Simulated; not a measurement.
A nudged elastic band was laid between two geometries of C2H4BCl (8 atoms, charge 0, multiplicity 1).

The calculation used RHF/def2-SVP.

| Item | Value |
| --- | --- |
| movable images | 9 |
| climbing image | yes |
| spring | 5.0 eV/Å² |
| optimiser | quadratic models (default) |
| start path | IDPP |
| force threshold | 0.05 eV/Å |
| iteration limit | 60 |
| end points | relaxed |

Image 0:

```xyz
8
Properties=species:S:1:pos:R:3
B 0.015 1.367 -0.084
C 0.274 -0.123 -0.437
C -0.196 -1.076 0.363
Cl 0.018 -2.768 0.091
H 0.426 2.250 -0.783
H -0.607 1.640 0.906
H 0.830 -0.421 -1.319
H -0.760 -0.869 1.262
```

Image 10:

```xyz
8
Properties=species:S:1:pos:R:3
B 0.039 1.341 -0.121
C 0.285 -0.163 -0.454
C -0.123 -1.215 0.252
Cl -1.034 -1.160 1.720
H 0.474 2.183 -0.857
H -0.574 1.674 0.850
H 0.846 -0.426 -1.346
H 0.087 -2.234 -0.044
```

Q: Which bonds break or form, and what moves?

A: No bond is made or broken. The dihedral B1–C2–C3–Cl4 goes from -180 to 0°.

Q: What energy profile does the band end with?

A: The forces met the threshold. The highest image is number 5 of 0 to 10, 295.0 kJ/mol above the first end and 284.4 kJ/mol above the last; the last end lies 10.6 kJ/mol above the first. A vibrational analysis at the climbing image gives one clearly imaginary mode, 1855i cm⁻¹: a first-order saddle point.

```csv
image,path coordinate (Å),energy (kJ/mol),dihedral B1–C2–C3–Cl4 (°)
0,0.00,0.0,-180
1,0.46,10.7,-159
2,0.93,44.8,-139
3,1.39,103.6,-120
4,1.86,195.4,-102
5,2.32,295.0,-90
6,2.78,202.5,-79
7,3.23,110.0,-61
8,3.69,48.8,-38
9,4.14,17.0,-15
10,4.59,10.6,0
```

Q: What is the geometry of the highest image?

A: 
```xyz
8
Properties=species:S:1:pos:R:3
B 0.321 1.237 -0.026
C 0.069 -0.099 -0.629
C -0.440 -1.043 0.239
Cl 0.475 -2.122 1.194
H 0.738 2.126 -0.722
H 0.109 1.452 1.145
H 0.222 -0.347 -1.676
H -1.494 -1.204 0.475
```

Q: What are the harmonic wavenumbers there?

A: 1855i, 134, 262, 462, 656, 748, 826, 961, 1022, 1098, 1198, 1330, 1391, 1435, 2612, 2702, 3260, 3313 cm⁻¹.

The band took 16 iterations and roughly 7 core-minutes.

Time of the run: 7.4 min on 1 thread of Intel(R) Xeon(R) Processor @ 2.50GHz (Skylake/Cascade Lake), with other jobs on the host, peak memory 0.17 GiB.
